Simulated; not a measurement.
Question: All-electron atom: Pu XV in [Hg]. Calculated with a radial shooting solver on a logarithmic mesh with Libxc functionals: Dirac Kohn-Sham, BLYP, spin-unpolarised, spherical densities, finite nucleus; Fermi nuclear charge, rms radius 5.8948 fm. Some entries of the table are withheld. Estimate them.

orbital  occ.  eigenvalue (eV)  <r^2> (bohr^2)  <r> (bohr)
1s1/2       2        -122125.8       0.0002466     0.01323
2s1/2       2        -23196.90        0.003618     0.05470
2p1/2       2        -22421.09        0.002477     0.04413
2p3/2       4        -18159.33        0.003639     0.05463
3s1/2       2        -6079.676         0.02341      0.1425
3p1/2       2        -5720.254         0.02096      0.1336
3p3/2       4        -4732.650         0.02704      0.1525
3d3/2       4              (1)         0.02024      0.1313
3d5/2       6              (2)         0.02185      0.1368
4s1/2       2        -1747.697          0.1079      0.3089
4p1/2       2        -1583.457          0.1072      0.3067
4p3/2       4        -1322.565          0.1341      0.3436
4d3/2       4        -1059.537          0.1326      0.3392
4d5/2       6        -1011.802          0.1410      0.3502
4f5/2       6        -666.0363             (3)      0.3367
4f7/2       8        -653.3162             (4)      0.3420
5s1/2       2        -573.4469          0.4487      0.6339
5p1/2       2        -507.6666          0.4811      0.6551
5p3/2       4        -441.8881          0.5925      0.7276
5d3/2       4        -343.1062          0.7060      0.7913
5d5/2       6        -332.6448          0.7455      0.8134
6s1/2       2        -254.0551           1.650       1.221

Answer: 
(1) 3d3/2 eigenvalue (eV): -4157.261
(2) 3d5/2 eigenvalue (eV): -3959.243
(3) 4f5/2 <r^2> (bohr^2): 0.1324
(4) 4f7/2 <r^2> (bohr^2): 0.1364

Time and hardware: the calculation behind this took 0.17 s (wall time) on one thread (processor not recorded).
